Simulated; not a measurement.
Results of a calculation; reference values are marked as such.
Initial-state core-level shifts of neutral californium when its valence configuration changes from [Rn] 5f10 7s2. Code: a radial shooting solver on a logarithmic mesh with Libxc functionals. Model: scalar-relativistic Kohn-Sham, PBEsol, spin-polarised, spherical densities, finite nucleus; open shells are filled with parallel spins first (spin-orbit coupling, left out, can overturn this in heavy ions); Fermi nuclear charge, rms radius 5.84 fm (estimated from 0.836 A^(1/3) + 0.57 fm). Shifts are changes of the shell-averaged eigenvalues in eV (positive: less bound); the change of the density at the nucleus, which sets a Mossbauer isomer shift, is in e/bohr^3, on a base of 1.148e+07.

| valence | 3s | 4s | 4f | 6p | density at nucleus |
|---|---|---|---|---|---|
| 5f8 7s2 7p2 | -16.962 | -16.863 | -16.903 | -10.822 | +576 |
| 5f9 7s1 7p2 | -9.422 | -9.394 | -9.413 | -6.723 | +2 |
| 5f9.5 6d0.5 7s2 | -2.688 | -2.676 | -2.686 | -1.444 | +94 |
| 5f9 7s2 7p1 | -8.114 | -8.084 | -8.104 | -5.467 | +268 |
| 5f10 7s1 7p1 | -1.542 | -1.545 | -1.544 | -1.571 | -194 |
| 5f10 6d1 7s1 | +0.452 | +0.454 | +0.455 | +0.558 | -207 |
| 5f7 6d2 7s2 7p1 | -20.127 | -19.938 | -20.005 | -10.327 | +700 |

Run times: 8 timed runs behind this took 0.38 to 0.45 s of wall time each (median 0.41 s), on one thread (processor not recorded).
